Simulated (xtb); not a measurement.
benzoquinone (C$_{6}$H$_{4}$O$_{2}$), singlet, geometry from GFN2-xTB; GFN2-xTB in xtb.

A correct input:

Input for xtb:
```
$ xtb mol.xyz --gfn 2 --chrg 0 --uhf 0 --json

# file mol.xyz
12

O      2.61718484     0.51914830    -0.01082416
C      1.42622774     0.28290845    -0.00589860
C      0.41173671     1.35470827     0.04155026
C     -0.89730690     1.09504462     0.04696421
C     -1.42622774    -0.28290845     0.00589860
O     -2.61718484    -0.51914830     0.01082416
C     -0.41173671    -1.35470827    -0.04155026
C      0.89730690    -1.09504462    -0.04696421
H      0.79604929     2.36494929     0.07169503
H     -1.63787548     1.88215271     0.08176126
H     -0.79604929    -2.36494929    -0.07169503
H      1.63787548    -1.88215271    -0.08176126
```

It converges to -22.94109 Eh.

Edit:
```diff
-$ xtb mol.xyz --gfn 2 --chrg 0 --uhf 0 --json
+$ xtb mol.xyz --gfn 2 --chrg 0 --uhf 0 --gnf2 --json
```

Task: What does the program do after this edit?

Result: An option is misspelt. The program ignores the option; the run is otherwise unchanged.

Edit:
```diff
-$ xtb mol.xyz --gfn 2 --chrg 0 --uhf 0 --json
+$ xtb mol.xyz --gfn 2 --chrg 1 --uhf 0 --json
```

Task: Predict the outcome of the edited job.

Result: The charge was typed as 1. The run ends without an error, but with the wrong result: -22.41889 Eh against -22.94109 Eh for the correct input (327.7 kcal/mol). Signs: gap 1.28 eV in place of 1.40 eV; gradient norm 0.094 Eh/bohr in place of 0.000 Eh/bohr.

Edit:
```diff
-$ xtb mol.xyz --gfn 2 --chrg 0 --uhf 0 --json
+$ xtb mol.xyz --gfn 2 --chrg 0 --uhf 1 --json
```

Task: What does the program do after this edit?

Result: --uhf was given the multiplicity, not the number of unpaired electrons. The program accepts it and gives the same energy as the correct input, -22.94109 Eh, so here the slip does no harm.

Edit:
```diff
-C      0.41173671     1.35470827     0.04155026
+Cc     0.41173671    1.35470827    0.04155026
```

Task: What does the program do after this edit?

Result: The element symbol of atom 3 was typed as Cc. The program stops before any SCF cycle: `-1- Error: Cannot map symbol to atomic number`.
